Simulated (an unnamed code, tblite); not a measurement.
Spin states of ReO3(vinyl) (C2H3O3Re), each relaxed with r2SCAN-D4/def2-SVP in the unnamed code. Electronic energies in the gas phase.

In the def2 sets Re takes a core potential; there is no spin–orbit coupling. The xTB rows come from tblite.

Singlet geometry:

```tsv
atom	x (Å)	y (Å)	z (Å)
Re1	0.321	-1.348	0.195
O2	0.592	-1.775	1.830
O3	-1.219	-1.835	-0.370
O4	1.595	-1.888	-0.814
C5	0.348	0.700	0.115
C6	-0.678	1.437	-0.345
H7	1.266	1.193	0.471
H8	-1.608	0.985	-0.709
H9	-0.618	2.532	-0.374
```

Triplet geometry (Cs within 0.1 Å):

```xyz
9

Re   -0.703   -1.156   -0.047
O    -0.999   -2.253    1.231
O    -2.146   -0.434   -0.646
O     0.228   -1.853   -1.314
C     0.418    0.377    0.681
C     0.754    1.392   -0.272
H     0.730    0.396    1.739
H     0.077    2.235   -0.462
H     1.642    1.297   -0.910
```

Run but left out: PBE-QIDH/def2-TZVP (singlet: restricted singlet, unstable in another Hartree–Fock run and untested here).

Only these spin states were relaxed.

```tsv
level	triplet − singlet (kJ/mol)	lowest of these
GFN1-xTB	258.9	singlet
GFN2-xTB	256.3	singlet
PBE-D4/def2-TZVP	223.3	singlet
revPBE-D4/def2-TZVP	219.4	singlet
r2SCAN-D4/def2-TZVP	201.1	singlet
PBE0-D4/def2-TZVP	217.9	singlet
```

```csv
state,donor atoms,mean metal–ligand distance (Å),range (Å),Mulliken spin on the metal (PBE0)
singlet,4,1.796,1.71–2.05,0
triplet,4,1.796,1.71–2.03,-0.01
```

⟨S²⟩ at PBE0-D4/def2-TZVP: singlet 0.00 (pure 0.00), triplet 2.02 (pure 2.00). The unpaired electrons of the triplet sit mostly on the ligands.

Change of the triplet − singlet gap on mixing in exact exchange, in kJ/mol: PBE to PBE0 (25 % exact exchange) -5.4.

The xTB methods have no term that favours high spin, so they put low spin too low.

Run times (inputs of 9 atoms), wall time on Intel Xeon 6975P-C: r2SCAN-D4/def2-SVP relaxation in the unnamed code (2 runs), 11 to 27 s each on 4 threads. The times give a sense of scale. The hosts were shared with other jobs. The unnamed code was a development build.
